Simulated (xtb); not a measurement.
boroxine (H₃B₃O₃), singlet, at a GFN2-xTB geometry.

Input for xtb:
```
$ xtb mol.xyz --gfn 2 --alpb acetone --json

# file mol.xyz
9

B     -0.62642433     1.18300324     0.24601012
O     -1.33948341     0.02486049     0.22970691
B     -0.71480732    -1.15811031    -0.01600341
O      0.62560781    -1.18146124    -0.24568946
B      1.34123166    -0.02489294    -0.23000671
O      0.71387560     1.15660075     0.01598255
H     -1.16486750     2.19985392     0.45746817
H     -1.32922010    -2.15356426    -0.02975915
H      2.49408760    -0.04628966    -0.42770903
```

### Question
What does this run give for the HOMO-LUMO gap, total energy, partial charges in atom order, dipole moment?

### Answer

```
Property                                                                                                       Value
-----------------------------  -------------------------------------------------------------------------------------
HOMO-LUMO gap                                                                                                5.69 eV
total energy                                                                                             -17.7152 Eh
partial charges in atom order  B1 0.44, O2 -0.37, B3 0.44, O4 -0.37, B5 0.44, O6 -0.37, H7 -0.07, H8 -0.07, H9 -0.07
dipole moment                                                                                                 0.00 D
```
